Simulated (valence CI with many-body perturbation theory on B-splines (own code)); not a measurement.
Results of a calculation; reference values are marked as such.
## Basis-set convergence for Th⁵¹⁺

Method: valence CI with perturbative core correlation (CI+MBPT): three valence electrons over a frozen Dirac-Fock core [Kr], radial functions for each j: 7 s, 7 p, 8 d, 6 f, 4 g, 1 h, with the one-electron correlation potential Σ1, the two-electron term Σ2, the three-electron term Σ3, Breit, model QED; selected CI, second order for the rest, scaled by the run's own slope (own B-spline code, finite nucleus).

The last digits are not significant, and no measured levels were compared; by estimate large intervals hold to a few tenths of a per cent, small ones and those within an open d or f shell to about a per cent. Only levels of the ground parity were solved; by the run's estimate the other parity begins above the list, which can be wrong where configurations are misplaced.

The reference run has the lowest level (4d3/2^3) J=3/2 and an ionisation energy of 2937.25 eV. Its largest variational space holds 4860 state functions.

Levels are named by their leading jj configuration (3d3/2^4 stands for four electrons in 3d with j = 3/2), which in mixed levels can hold well under half, so a name can repeat and another be missing. Letters in brackets count levels of one name in rising energy.

Changed runs:
A. basis 6 s, 6 p, 5 d, 5 f, 1 g
B. basis 5 s, 5 p, 4 d, 4 f

Excitation energies of the reference run in cm⁻¹, and shifts in cm⁻¹:

| Level | Reference | A | B |
| --- | --- | --- | --- |
| (4d3/2^2 4d5/2) J=5/2 [a] | 387161 | -189 | -547 |
| (4d3/2^2 4d5/2) J=3/2 | 410167 | -145 | -182 |
| (4d3/2^2 4d5/2) J=9/2 | 431315 | +10 | +220 |
| (4d3/2^2 4d5/2) J=7/2 | 431962 | -23 | +95 |
| (4d3/2^2 4d5/2) J=1/2 | 433397 | -76 | +134 |
| (4d3/2^2 4d5/2) J=5/2 [b] | 530996 | +107 | +763 |
| (4d3/2 4d5/2^2) J=7/2 [a] | 811030 | -183 | -484 |
| (4d3/2 4d5/2^2) J=9/2 | 833193 | -124 | -204 |
| (4d3/2 4d5/2^2) J=3/2 [a] | 850255 | -91 | -130 |
| (4d3/2 4d5/2^2) J=1/2 | 863108 | -38 | +268 |
| (4d3/2 4d5/2^2) J=5/2 [a] | 865119 | -105 | +6.7 |
| (4d3/2 4d5/2^2) J=11/2 | 872831 | +17 | +410 |
| Ionisation energy (eV) | 2937.25 | -0.048 | -0.13 |

Timing: 3 timed runs behind this took 32 to 38 s of wall time each, on one thread of Arm Neoverse V1. The hosts were shared, so the times are rough.
